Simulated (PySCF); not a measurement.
ClLi, charge +1, doublet, geometry from GFN2-xTB (such geometries of metal compounds can be far from the true shape) (a state made from the parent by changing its charge; the spin is typed, not shown lowest), with bond 1-2 at 1.6 times its length.

Here is a job for PySCF.
```python
from pyscf import gto, scf, dft

mol = gto.Mole()
mol.atom = '''
    Li    0.00000000    0.00000000   -3.32780861
    Cl    0.00000000    0.00000000    0.34425606
'''
mol.basis = 'def2-svp'
mol.charge = 1
mol.spin = 1
mol.verbose = 4
mol.build()

mf = dft.UKS(mol)
mf.xc = 'r2scan'
mf.kernel()
mf.analyze()
```

Task: What <S^2> does R2SCAN/def2-SVP run with PySCF give?

Result: 0.753

Task: Give the number of basis functions at the level R2SCAN/def2-SVP.

Result: 27

Task: Give the HOMO energy at the level R2SCAN/def2-SVP.

Result: -12.14 eV

Task: What nuclear repulsion energy does R2SCAN/def2-SVP give?

Result: 7.3496 Eh

Task: Estimate the total energy that R2SCAN/def2-SVP returns for this input.

Result: -467.2454 Eh

These values belong to the state on which the SCF converged, which isn't shown to be the lowest.
